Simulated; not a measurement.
All-electron atom: the aluminium ion Al3+ in [Ne] (the NIST ground configuration).

Method: Dirac Kohn-Sham, LDA (Slater exchange, Perdew-Wang correlation), spin-unpolarised, spherical densities, point nucleus; speed of light set to 1370.36 atomic units (10 times the physical value, a model run); computed with a radial shooting solver on a logarithmic mesh with Libxc functionals.

Energy parts (Ry):
total: -478.69466
kinetic: 477.53682
electron-nucleus: -1119.62251
Hartree: 196.83286
exchange-correlation: -33.44183

Orbitals (lengths in bohr, moments of r in powers of bohr; <r^-3> diverges for s and p1/2; r(max) is where P^2 peaks):
| orbital | occ. | eigenvalue (Ry) | <r^4> | <1/r> | r(max) | <r^-3> |
|---|---|---|---|---|---|---|
| 1s1/2 | 2 | -112.9269 | 0.001003 | 12.54 | 0.07896 | - |
| 2s1/2 | 2 | -10.40182 | 0.4124 | 2.331 | 0.4988 | - |
| 2p1/2 | 2 | -7.66017 | 0.4578 | 2.222 | 0.4267 | - |
| 2p3/2 | 4 | -7.65984 | 0.4578 | 2.221 | 0.4267 | 35.99 |

The highest occupied level is 2p3/2 at -104.22 eV. The density falls to 0.001 e/bohr^3 at r = 1.98 bohr.

Cost: the calculation behind this took 0.06 s on one thread (processor not recorded).
